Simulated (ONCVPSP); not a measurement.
Logarithmic derivatives: Fr (Z = 87), ONCV

* Element: Fr
* Generator: ONCVPSP 4.0.1
* Type: optimised norm-conserving Vanderbilt (ONCV)
* Functional: LDA (Perdew-Zunger)
* Relativity: fully relativistic
* Frozen core: [Xe] 4f14 5d10
* Valence charge: 9
* Reference configuration: 6s2 6p6 7s1
* Partial waves: 6s+7s: rc 2.75 bohr, ncon 5, nbas 9, qcut 4.2 1/bohr, 3 projectors, debl 1.4 Ha; 6p: rc 2.60 bohr, ncon 3, nbas 8, qcut 5.1 1/bohr, 2 projectors, debl 2.6 Ha; d scattering state at 0.16 Ha: rc 2.30 bohr, ncon 5, nbas 9, qcut 4.6 1/bohr, local
* Local potential: the d channel
* Core correction: Teter function fitted to the true core (icmod 2), fcfact 0.5

Open shells are filled in proportion to 2j + 1.

The phase is arctan(r·R′/R) of the radial function R(r), unwrapped; energies in Ha, scanned from -3 to 5 Ha. A pole is an energy at which the radial function vanishes at the test radius. The pseudo phase is shifted by a multiple of π to meet the all-electron one at the reference energy, and phase errors are pseudo minus all-electron; the curves can meet again beyond the range given. Levels narrower than the energy grid can be missing from the lists of poles.

For each channel, where are the poles, and over which energies does the pseudopotential scatter like the atom?

| channel | radius (bohr) | reference energy (Ha) | poles, all-electron | poles, pseudo | unbroken range about the reference energy with phases within 0.05 rad | phase error 1 Ha above the reference energy (rad) |
| --- | --- | --- | --- | --- | --- | --- |
| s | 2.80 | -0.09 | -0.87, 2.59 | -0.87, 2.59 | below 4.6 | +0.000 |
| p3/2 | 2.63 | -0.41 | 0.26, 4.56 | 0.26, 4.43 | the whole range | -0.001 |
| p1/2 | 2.63 | -0.58 | -0.13, 3.94 | -0.13, 3.87 | the whole range | -0.001 |
| d5/2 | 2.34 | 0.16 | -1.99, 2.36 | 1.78 | not even at the reference energy | -0.055 |
| d3/2 | 2.34 | 0.16 | -2.18, 2.22 | 1.78 | not even at the reference energy | -0.024 |

Phases in the p3/2 channel:

| E (Ha) | all-electron | pseudo |
| --- | --- | --- |
| -2.98 | 1.360 | 1.359 |
| -2.54 | 1.330 | 1.330 |
| -2.10 | 1.285 | 1.284 |
| -1.66 | 1.203 | 1.203 |
| -1.22 | 1.003 | 1.002 |
| -0.78 | 0.059 | 0.058 |
| -0.34 | -1.239 | -1.239 |
| 0.10 | -1.519 | -1.519 |
| 0.54 | -1.648 | -1.649 |
| 0.98 | -1.769 | -1.770 |
| 1.42 | -1.986 | -1.988 |
| 1.86 | -2.849 | -2.851 |
| 2.30 | -4.165 | -4.165 |
| 2.74 | -4.465 | -4.465 |
| 3.18 | -4.574 | -4.576 |
| 3.62 | -4.634 | -4.637 |
| 4.06 | -4.675 | -4.681 |
| 4.50 | -4.708 | -4.718 |
| 4.94 | -4.739 | -4.759 |

Time and hardware: the ONCVPSP run behind this took 4.9 s of wall time on one thread (processor not recorded).
